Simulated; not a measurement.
PBE against PBE0 for [SiCl2]+. Each level is taken at its own relaxed geometries (where no basis is named, def2-TZVP; DFT functionals carry a dispersion term only where D3 is named).

The structure compared is the lowest at PBE0 among those that both levels reach and that pass the checks made (modes over 15 cm⁻¹, clear bonding, no singlet with degenerate open orbitals and, where defined, T1 under 0.022 for singlets or 0.03 for open shells and <S²> within 0.1 of the pure value). Its geometry at PBE0:

```xyz
3

Si    -0.0128     0.0080     0.6301
Cl     1.1463     1.2846    -0.3083
Cl    -1.1335    -1.2926    -0.3218
```
Charge +1, spin multiplicity 2.

```
quantity                                              PBE  r2SCAN  B3LYP (VWN5)   PBE0
----------------------------------------------------  ---  ------  ------------  -----
quartet above doublet (kcal/mol)                      ___    93.9          98.2   97.0
mean Cl–Si bond of the doublet (Å)                    ___   1.965         1.978  1.963
highest mode of the doublet (cm⁻¹)                    ___     719           688    720
harmonic zero-point energy of the doublet (kcal/mol)  ___    2.08          1.99   2.08
```

Estimate the withheld PBE values from the levels shown.


- quartet above doublet (kcal/mol), PBE: 93.8
- mean Cl–Si bond of the doublet (Å), PBE: 1.984
- highest mode of the doublet (cm⁻¹), PBE: 683
- harmonic zero-point energy of the doublet (kcal/mol), PBE: 1.97

PBE − PBE0: quartet above doublet (kcal/mol) -3.3; mean Cl–Si bond of the doublet (Å) +0.021; highest mode of the doublet (cm⁻¹) -37; harmonic zero-point energy of the doublet (kcal/mol) -0.11.

Energy differences are electronic, without zero-point terms. Open shells are unrestricted. Only some starts were tried; other isomers or loose complexes may lie lower. Modes are matched by rank, not by symmetry. The multiplicity alone is fixed; the levels may sit in different spatial states. 

PBE0 is itself an approximate functional, so these are differences between two approximations. Differences are taken before rounding.
Like structures have the same bonds, angles within 12° and torsions within 30°; open shells and d-metal species must also agree within 0.045 Å and 12 % in the top mode, and such a diatomic may not be both longer by over 0.015 Å and stiffer by over 3 % at one level, to screen out the grossest mismatches of electronic state.
Bonds are judged by distance (1.2 times the sum of covalent radii, 1.32 for bridging hydrogen, 1.5 where pieces are held stiffly; atoms across a flat four-ring of two O, N, S or halogen bridges, and doubly bridged s-block atoms, are not joined).
